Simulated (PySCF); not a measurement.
Level of theory: PySCF 2.14.0 with ωB97X-D3(BJ)/def2-TZVP // B3LYP-D3(BJ)/def2-TZVP.

```python
import json, numpy as np
from pyscf import gto, dft
from fastk import lowrank_exchange
atoms = """
N     -1.185634     0.205846     0.535919
Si     0.000235     1.448880     0.223059
Si     1.397546    -0.242550    -0.633013
Si    -0.570583    -1.349890     0.035226
H     -2.094078     0.363517     0.947378
H     -0.474217     2.494040    -0.721942
H      0.451637     2.156984     1.450000
H      1.692760    -0.205342    -2.084597
H      2.635743    -0.545781     0.122363
H     -0.463297    -2.329027     1.148931
H     -1.390110    -1.996674    -1.023327
"""
def scf(charge, spin, dm0=None):
    mol = gto.M(atom=atoms, basis='def2-tzvp', ecp={}, charge=charge, spin=spin, verbose=4, max_memory=5040)
    mf = dft.KS(mol, xc='wb97x-d3bj').density_fit(auxbasis="def2-universal-jkfit")
    mf.grids.level = 3
    mf.conv_tol = 1e-8
    mf.max_cycle = 60
    mf.kernel(dm0)
    if not mf.converged:
        mf = mf.newton().run(mf.mo_coeff, mf.mo_occ).undo_soscf()
    return mf
mf = scf(0, 0)
lowrank_exchange(mf)  # same exchange matrices as the stock routine, built faster for response steps
e, occ = np.ravel(mf.mo_energy), np.ravel(mf.mo_occ)
ev = 27.211386245988
occupied, empty = np.sort(e[occ > 0]) * ev, np.sort(e[occ == 0]) * ev
print("highest occupied levels (eV):", np.round(occupied[-6:], 3))
print("lowest empty levels (eV):", np.round(empty[:6], 3))
res = dict(converged=bool(mf.converged), energy=mf.e_tot, dispersion=float(mf.get_dispersion()) if mf.do_disp() else 0.0, nlc=bool(mf.do_nlc()), nao=mf.mol.nao, cycles=mf.cycles,
           occupied=occupied[-8:].tolist(), empty=empty[:8].tolist(), dipole=mf.dip_moment().tolist(), s2=float(mf.spin_square()[0]),
           mulliken=mf.mulliken_pop(verbose=3)[1].tolist(), meta_lowdin=mf.mulliken_meta(verbose=3)[1].tolist())
mf.grids = dft.gen_grid.Grids(mf.mol).set(level=1).build()  # coarser grid for the response steps
for singlet, n in ((True, 6), (False, 3)):
    td = mf.TDA(); td.singlet = singlet; td.nstates = n; td.conv_tol = 1e-4; td.kernel(); td.analyze(verbose=3)
    res["singlets" if singlet else "triplets"] = dict(e=(td.e * ev).tolist(), converged=np.ravel(td.converged).tolist(), f=td.oscillator_strength().tolist() if singlet else None)
dm = mf.make_rdm1()
res["vertical"] = []
for charge, spin in [(1, 1)]:
    ion = scf(charge, spin, np.array([dm / 2, dm / 2]) if dm.ndim == 2 else dm.sum(0))
    res["vertical"].append(dict(charge=charge, spin=spin, energy=ion.e_tot, converged=bool(ion.converged), s2=float(ion.spin_square()[0]), homo=float(np.ravel(ion.mo_energy)[np.ravel(ion.mo_occ) > 0].max() * ev)))
json.dump(res, open("result.json", "w"))
```

Output (fastk is a local helper that only speeds up exchange builds; the second block of atomic charges is the meta-Löwdin one):

```
nuclear repulsion = 279.152693917259
number of shells = 78
number of NR pGTOs = 291
number of NR cGTOs = 184
basis = def2-tzvp
ecp = {}

******** <class 'pyscf.df.df_jk.DFRKS'> ********
method = DFRKS
initial guess = minao
damping factor = 0
level_shift factor = 0
DIIS = <class 'pyscf.scf.diis.CDIIS'>
diis_start_cycle = 1
diis_space = 8
diis_damp = 0
SCF conv_tol = 1e-08
SCF conv_tol_grad = None
SCF max_cycles = 60
direct_scf = False
XC library pyscf.dft.libxc version 7.1.2
    S. Lehtola, C. Steigemann, M. J. T. Oliveira, and M. A. L. Marques,  SoftwareX 7, 1–5 (2018)
XC functionals = wb97x-d3bj
    N. Mardirossian and M. Head-Gordon,  Phys. Chem. Chem. Phys. 16, 9904–9924 (2014)
radial grids:
    Treutler-Ahlrichs [JCP 102, 346 (1995); DOI:10.1063/1.469408] (M4) radial grids

becke partition: Becke, JCP 88, 2547 (1988); DOI:10.1063/1.454033
grids dens level: 3
symmetrized grids: False
small_rho_cutoff = 0
Initial guess from minao.
tot grids = 140104
******** <class 'pyscf.df.df.DF'> ********
auxbasis = def2-universal-jkfit
Create RSH-DF object <pyscf.df.df.DF object at 0xa34b3bb42d0> for omega=0.3
******** <class 'pyscf.df.df.DF'> ********
auxbasis = auxmol.basis = def2-universal-jkfit
Calc dispersion correction with DFTD3.
Parameters: xc=wb97x, version=d3bj, atm=False
init E= -927.70916852113
  HOMO = -0.269099935479797  LUMO = -0.0178204033693321  gap/eV = 6.83766
cycle= 1 E= -927.584944353396  delta_E= 0.124  |g|= 0.418  |ddm|= 2.46
  HOMO = -0.309596214702054  LUMO = 0.0401885138925402  gap/eV = 9.51813
cycle= 2 E= -927.600803626069  delta_E= -0.0159  |g|= 0.381  |ddm|= 0.438
  HOMO = -0.352931798954061  LUMO = 0.0410317222907859  gap/eV = 10.72029
cycle= 3 E= -927.629374468744  delta_E= -0.0286  |g|= 0.0522  |ddm|= 0.225
  HOMO = -0.347094660809682  LUMO = 0.047896662467413  gap/eV = 10.74826
cycle= 4 E= -927.63026511571  delta_E= -0.000891  |g|= 0.0153  |ddm|= 0.0605
  HOMO = -0.349339060053695  LUMO = 0.0471735517498021  gap/eV = 10.78966
cycle= 5 E= -927.63033028167  delta_E= -6.52e-05  |g|= 0.00253  |ddm|= 0.0148
  HOMO = -0.34938482216242  LUMO = 0.0471859341055472  gap/eV = 10.79124
cycle= 6 E= -927.630334283397  delta_E= -4e-06  |g|= 0.000716  |ddm|= 0.00459
  HOMO = -0.34954340752918  LUMO = 0.0471509009696038  gap/eV = 10.79460
cycle= 7 E= -927.630334685048  delta_E= -4.02e-07  |g|= 0.000235  |ddm|= 0.00163
  HOMO = -0.349497288700611  LUMO = 0.0471826161497644  gap/eV = 10.79421
cycle= 8 E= -927.630334725098  delta_E= -4.01e-08  |g|= 5.25e-05  |ddm|= 0.000572
  HOMO = -0.349508992998467  LUMO = 0.0471774081804621  gap/eV = 10.79439
cycle= 9 E= -927.63033472757  delta_E= -2.47e-09  |g|= 1.06e-05  |ddm|= 0.000153
  HOMO = -0.34950708870089  LUMO = 0.0471780451950743  gap/eV = 10.79435
Extra cycle  E= -927.630334727685  delta_E= -1.15e-10  |g|= 4.4e-06  |ddm|= 2.88e-05
converged SCF energy = -927.630334727685
highest occupied levels (eV): [-12.753 -12.236 -12.188 -11.126  -9.911  -9.511]
lowest empty levels (eV): [1.284 1.897 2.007 2.758 3.438 3.611]
Calc dispersion correction with DFTD3.
Parameters: xc=wb97x, version=d3bj, atm=False
Dipole moment(X, Y, Z, Debye): -0.63312,  0.10993,  0.28622
 ** Mulliken atomic charges  **
charge of    0N =     -0.55189
charge of    1Si =      0.28901
charge of    2Si =     -0.02426
charge of    3Si =      0.28899
charge of    4H =      0.20860
charge of    5H =     -0.04688
charge of    6H =     -0.04697
charge of    7H =     -0.01140
charge of    8H =     -0.01134
charge of    9H =     -0.04697
charge of   10H =     -0.04689
 ** Mulliken atomic charges  **
charge of    0N =     -0.79992
charge of    1Si =      0.54950
charge of    2Si =      0.10030
charge of    3Si =      0.54950
charge of    4H =      0.23063
charge of    5H =     -0.12154
charge of    6H =     -0.12167
charge of    7H =     -0.07184
charge of    8H =     -0.07175
charge of    9H =     -0.12167
charge of   10H =     -0.12154
tot grids = 41664

******** <class 'pyscf.tdscf.rks.TDA'> for <class 'pyscf.df.df_jk.DFRKS'> ********
nstates = 6 singlet
deg_eia_thresh = 1.000e-03
wfnsym = None
conv_tol = 0.0001
eigh lindep = 1e-12
eigh level_shift = 0
eigh max_cycle = 100

Excitation energies (eV)
[5.93169946 6.01467032 6.05713812 6.94723396 7.05460305 7.34844301]

** Singlet excitation energies and oscillator strengths **
Excited State   1:      5.93170 eV    209.02 nm  f=0.0000
Excited State   2:      6.01467 eV    206.14 nm  f=0.1828
Excited State   3:      6.05714 eV    204.69 nm  f=0.0018
Excited State   4:      6.94723 eV    178.47 nm  f=0.0020
Excited State   5:      7.05460 eV    175.75 nm  f=0.2840
Excited State   6:      7.34844 eV    168.72 nm  f=0.0000

******** <class 'pyscf.tdscf.rks.TDA'> for <class 'pyscf.df.df_jk.DFRKS'> ********
nstates = 3 triplet
deg_eia_thresh = 1.000e-03
wfnsym = None
conv_tol = 0.0001
eigh lindep = 1e-12
eigh level_shift = 0
eigh max_cycle = 100

Excitation energies (eV)
[5.2912209  5.31838263 5.76700213]

** Triplet excitation energies and oscillator strengths **
Excited State   1:      5.29122 eV    234.32 nm  f=0.0000
Excited State   2:      5.31838 eV    233.12 nm  f=0.0000
Excited State   3:      5.76700 eV    214.99 nm  f=0.0000

nuclear repulsion = 279.152693917259
number of shells = 78
number of NR pGTOs = 291
number of NR cGTOs = 184
basis = def2-tzvp
ecp = {}

******** <class 'pyscf.df.df_jk.DFUKS'> ********
method = DFUKS
initial guess = minao
damping factor = 0
level_shift factor = 0
DIIS = <class 'pyscf.scf.diis.CDIIS'>
diis_start_cycle = 1
diis_space = 8
diis_damp = 0
SCF conv_tol = 1e-08
SCF conv_tol_grad = None
SCF max_cycles = 60
direct_scf = False
number electrons alpha = 28  beta = 27
XC library pyscf.dft.libxc version 7.1.2
    S. Lehtola, C. Steigemann, M. J. T. Oliveira, and M. A. L. Marques,  SoftwareX 7, 1–5 (2018)
XC functionals = wb97x-d3bj
    N. Mardirossian and M. Head-Gordon,  Phys. Chem. Chem. Phys. 16, 9904–9924 (2014)
radial grids:
    Treutler-Ahlrichs [JCP 102, 346 (1995); DOI:10.1063/1.469408] (M4) radial grids

becke partition: Becke, JCP 88, 2547 (1988); DOI:10.1063/1.454033
grids dens level: 3
symmetrized grids: False
small_rho_cutoff = 0
tot grids = 140104
******** <class 'pyscf.df.df.DF'> ********
auxbasis = def2-universal-jkfit
Create RSH-DF object <pyscf.df.df.DF object at 0xa3473b49650> for omega=0.3
******** <class 'pyscf.df.df.DF'> ********
auxbasis = auxmol.basis = def2-universal-jkfit
Calc dispersion correction with DFTD3.
Parameters: xc=wb97x, version=d3bj, atm=False
init E= -927.630334727686
  alpha nocc = 28  HOMO = -0.349507895164425  LUMO = 0.0471776003539048
  beta  nocc = 27  HOMO = -0.364211788044897  LUMO = -0.349507895164425

WARN: HOMO -0.349507895164425 >= LUMO -0.349507895164425

cycle= 1 E= -927.253968231097  delta_E= 0.376  |g|= 0.191  |ddm|= 0.462
  alpha nocc = 28  HOMO = -0.572263814781227  LUMO = -0.179216435477754
  beta  nocc = 27  HOMO = -0.569418853322471  LUMO = -0.403570266859152
  HOMO = -0.569418853322  LUMO = -0.403570266859  gap/eV = 4.51297
cycle= 2 E= -927.280892606983  delta_E= -0.0269  |g|= 0.113  |ddm|= 0.367
  alpha nocc = 28  HOMO = -0.553881368459241  LUMO = -0.134422533356186
  beta  nocc = 27  HOMO = -0.551018768207459  LUMO = -0.347349634600302
  HOMO = -0.551018768207  LUMO = -0.3473496346  gap/eV = 5.54212
cycle= 3 E= -927.287779881113  delta_E= -0.00689  |g|= 0.0148  |ddm|= 0.0939
  alpha nocc = 28  HOMO = -0.548420514463469  LUMO = -0.129110436010505
  beta  nocc = 27  HOMO = -0.545686765346456  LUMO = -0.337410693829451
  HOMO = -0.545686765346  LUMO = -0.337410693829  gap/eV = 5.66748
cycle= 4 E= -927.288034728795  delta_E= -0.000255  |g|= 0.00571  |ddm|= 0.0272
  alpha nocc = 28  HOMO = -0.549120797523504  LUMO = -0.129034239373899
  beta  nocc = 27  HOMO = -0.546478591322089  LUMO = -0.336064783011484
  HOMO = -0.546478591322  LUMO = -0.336064783011  gap/eV = 5.72565
cycle= 5 E= -927.288086844643  delta_E= -5.21e-05  |g|= 0.00374  |ddm|= 0.0112
  alpha nocc = 28  HOMO = -0.548191615749328  LUMO = -0.129042223388669
  beta  nocc = 27  HOMO = -0.545657294650884  LUMO = -0.3358341633982
  HOMO = -0.545657294651  LUMO = -0.335834163398  gap/eV = 5.70958
cycle= 6 E= -927.288098862588  delta_E= -1.2e-05  |g|= 0.00121  |ddm|= 0.00353
  alpha nocc = 28  HOMO = -0.54847086565432  LUMO = -0.129192982788882
  beta  nocc = 27  HOMO = -0.546023673563059  LUMO = -0.335756500761402
  HOMO = -0.546023673563  LUMO = -0.335756500761  gap/eV = 5.72166
cycle= 7 E= -927.288102441709  delta_E= -3.58e-06  |g|= 0.000363  |ddm|= 0.00235
  alpha nocc = 28  HOMO = -0.548408500018713  LUMO = -0.12917795418515
  beta  nocc = 27  HOMO = -0.546012821768681  LUMO = -0.335755679497677
  HOMO = -0.546012821769  LUMO = -0.335755679498  gap/eV = 5.72139
cycle= 8 E= -927.288103005391  delta_E= -5.64e-07  |g|= 0.000157  |ddm|= 0.000983
  alpha nocc = 28  HOMO = -0.548403069883339  LUMO = -0.129174829432479
  beta  nocc = 27  HOMO = -0.546031786435808  LUMO = -0.335755109836672
  HOMO = -0.546031786436  LUMO = -0.335755109837  gap/eV = 5.72192
cycle= 9 E= -927.288103116499  delta_E= -1.11e-07  |g|= 6.38e-05  |ddm|= 0.000426
  alpha nocc = 28  HOMO = -0.548393620251321  LUMO = -0.129167950936533
  beta  nocc = 27  HOMO = -0.546033031873595  LUMO = -0.335753569438655
  HOMO = -0.546033031874  LUMO = -0.335753569439  gap/eV = 5.72200
cycle= 10 E= -927.288103136725  delta_E= -2.02e-08  |g|= 1.98e-05  |ddm|= 0.000218
  alpha nocc = 28  HOMO = -0.548390858522712  LUMO = -0.129165423217532
  beta  nocc = 27  HOMO = -0.546031748050186  LUMO = -0.335752880532386
  HOMO = -0.54603174805  LUMO = -0.335752880532  gap/eV = 5.72198
cycle= 11 E= -927.288103138405  delta_E= -1.68e-09  |g|= 6.98e-06  |ddm|= 6.68e-05
  alpha nocc = 28  HOMO = -0.548392110204762  LUMO = -0.129166207308522
  beta  nocc = 27  HOMO = -0.546032467759499  LUMO = -0.335753515834131
  HOMO = -0.546032467759  LUMO = -0.335753515834  gap/eV = 5.72198
Extra cycle  E= -927.288103138525  delta_E= -1.21e-10  |g|= 3.94e-06  |ddm|= 1.32e-05
converged SCF energy = -927.288103138525  <S^2> = 0.75803976  2S+1 = 2.0080237
```

Cost: very roughly 2.3 core-minutes.
